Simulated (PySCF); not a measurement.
## Radial density of Cf⁸⁸⁺ (californium, charge +88)

r2SCAN0, [Ne], closed-shell 1S. All numbers are calculated (PySCF 2.14, no relativity, point nucleus, in an uncontracted even-tempered set (17 s from 80 bohr⁻², ratio 2.2; 10 p from 100 bohr⁻², ratio 2.2; 5 d from 400 bohr⁻², ratio 2.4; 5 f from 590 bohr⁻², ratio 2.4; 4 g from 890 bohr⁻², ratio 2.4)).

```tsv
r (bohr)	4πr²ρ (e/bohr)
0.000261	0.5388
0.000439	1.472
0.000739	3.927
0.00124	10.07
0.00209	24.13
0.00352	51.68
0.00591	91.81
0.00994	121.2
0.0167	111.4
0.0281	112.0
0.0473	141.5
0.0796	63.35
0.134	3.577
0.225	0.007890
```

A non-relativistic calculation at this Z misses sizeable relativistic shifts. Spin-orbit coupling, which splits the p, d and f shells strongly at this Z, is absent.
